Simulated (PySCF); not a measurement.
This script is equivalent to a calculation on Rf⁷²⁺ (rutherfordium, charge +72).

```python
from pyscf import gto, scf, dft, mp, cc
mol = gto.M(atom="Rf 0 0 0", charge=72, spin=2, symmetry="D2h",
            basis=gto.etbs([(0, 17, 13, 2.5), (1, 14, 17, 2.5), (2, 7, 30, 2.5), (3, 4, 79, 2.7), (4, 4, 120, 2.7)]),
            nucmod="G")
mf = scf.UHF(mol).sfx2c1e()
mf.irrep_nelec = {'Ag': (6, 6), 'B1g': (1, 1), 'B2g': (1, 1), 'B3g': (1, 1), 'B1u': (3, 2), 'B2u': (3, 2), 'B3u': (2, 2)}
mf.kernel()
```

Question: What total energy does it give?

Answer: -33617.41438 hartree (calculated).

Question: Which occupied shell lies highest, and where?

Answer: 4p α, at -5660.8 eV.

Question: What is ⟨S²⟩, and what would a pure spin state give?

Answer: 2.000, against 2.00.

Spin-orbit coupling is strong in this species (close to jj coupling), so the high-spin LS determinant is a model state, not a physical level.
